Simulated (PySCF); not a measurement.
Several orderings of computed values.

All species are isolated and taken at one optimised geometry, non-relativistic unless stated. Electronic properties by PySCF.

The conformers computed, where there is a choice (atom-mapped SMILES and torsion angles):
- `[CH3:1][Si:2]([CH3:3])[SH:4]`: H–S4–Si2–C1 175°
- `[Cl:1][CH2:2][C:3]1[CH2:4][CH2:5]1`: Cl1–C2–C3–C4 55°
- `[Cl:1][C:2]([Cl:3])[C:4]1([Cl:5])[CH2:6][CH2:7]1`: Cl1–C2–C4–Cl5 77°
- `[CH2:1]/[CH:2]=[CH:3]\[C:4]([Cl:5])([Cl:6])[Cl:7]`: C2–C3–C4–Cl5 180°
- `[CH3:1][CH:2]/[CH:3]=[CH:4]\[Cl:5]`: C1–C2–C3–C4 180°
- `[CH2:1][c:2]1[cH:3][cH:4][c:5]([OH:6])[cH:7][c:8]1[C:9]#[N:10]`: H–O6–C5–C4 0°
- `[CH3:1][O:2][C@H:3]([F:4])[C:5]#[O+:6]`: C1–O2–C3–F4 -114°, O2–C3–C5–O6 -13°
- `[CH3:1][O:2][C:3]([S-:4])[CH2:5][CH2:6][C:7]#[N:8]`: C1–O2–C3–S4 -14°, O2–C3–C5–C6 79°, C3–C5–C6–C7 -179°
- `[CH2:1]=[CH:2][CH:3][OH:4]`: C1–C2–C3–O4 180°, H–O4–C3–C2 0°

Task: Rank by isotropic g value, lowest first (unrestricted B3LYP/pcH-1, mean-field spin–orbit at GFN2-xTB geometries).
A. `C[Si](C)S` [radical]
B. `ClC[C]1CC1` [radical]
C. `Cl[C](Cl)C1(Cl)CC1` [radical]
D. `[CH2]/C=C\C(Cl)(Cl)Cl` [radical]
E. `[CH2]c1ccc(O)cc1C#N` [radical]
F. `C[CH]/C=C\Cl` [radical]

Result: E (2.00282), D (2.00404), F (2.00447), A (2.00459), B (2.00517), C (2.00984).

Task: Rank by smallest rotational constant, highest first (GFN2-xTB).
A. `C[Si](C)S` [radical]
B. `CO[C]([S-])CCC#N` [radical]
C. `CO[C@H](F)C#[O+]`
D. `C=C[CH]O` [radical]
E. `C1[C@@H](O1)[CH2]` [radical]
F. `ClC(Cl)(/C=C\[CH2])Cl` [radical]

Result: E (6.465 GHz), D (3.940 GHz), A (2.177 GHz), C (2.023 GHz), F (1.105 GHz), B (0.716 GHz).

Run times: 10 timed runs behind this (inputs of 9 to 16 atoms) needed 8.9 s to 1.8 min of wall time each (median 26 s), on one thread of various AMD EPYC, Arm Neoverse and Intel Xeon processors. The hosts were shared with other jobs.
